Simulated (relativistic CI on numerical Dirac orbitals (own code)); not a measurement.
**Fr⁶²⁺: q coefficients and field-shift factors**

These numbers are calculated, not measured: Dirac-Coulomb-Breit CI, KLI orbitals optimised for each configuration, derivatives by finite differences, unscaled Slater integrals, QED left out (own radial code, finite nucleus).

Configurations in the expansion (outside the closed core [Ne]): 3s2.3p6.3d7, 3s2.3p5.3d8, 3s2.3p4.3d9, 3s.3p6.3d8, 3p6.3d9, 3s.3p5.3d9, 3s2.3p6.3d6.4s, 3s2.3p6.3d6.4p. Levels of other configurations are missing.

With x = (α/α₀)² − 1 an excitation energy changes as ω = ω₀ + qx; K = 2q/ω₀ is the relative enhancement. Terms are leading LS components, so labels can repeat. The field-shift factor is F = δν/δ⟨r²⟩ for the transition from the lowest level.

Lowest level 3s2.3p6.3d7 4F_9/2.

```
              Level  ω₀ (cm⁻¹)   q (cm⁻¹)      K  F (GHz/fm²)
 3s2.3p6.3d7 2P_3/2     131466      17540  0.267       -0.374
 3s2.3p6.3d7 2D_5/2     210005      30680  0.292          2.6
 3s2.3p6.3d7 4F_7/2    1171195  1.241e+06   2.12         64.3
 3s2.3p6.3d7 4F_9/2    1232088  1.222e+06   1.98         64.4
 3s2.3p6.3d7 4P_3/2    1274227  1.253e+06   1.97         65.2
 3s2.3p6.3d7 4P_5/2    1298841  1.255e+06   1.93         65.5
 3s2.3p6.3d7 2P_1/2    1306150  1.247e+06   1.91         63.4
3s2.3p6.3d7 2H_11/2    1314682  1.214e+06   1.85         65.6
 3s2.3p6.3d7 2F_7/2    1394900  1.242e+06   1.78         65.8
 3s2.3p6.3d7 2F_5/2    1433838  1.235e+06   1.72         65.9
 3s2.3p6.3d7 2D_3/2    1624542  1.257e+06   1.55           69
 3s2.3p6.3d7 4F_5/2    2409816  2.475e+06   2.05          128
 3s2.3p6.3d7 4P_3/2    2455812  2.486e+06   2.02          128
```

At this charge energies of transitions that change n are usually good to better than 1 %, and those within a shell (Δn = 0) to a few per cent.
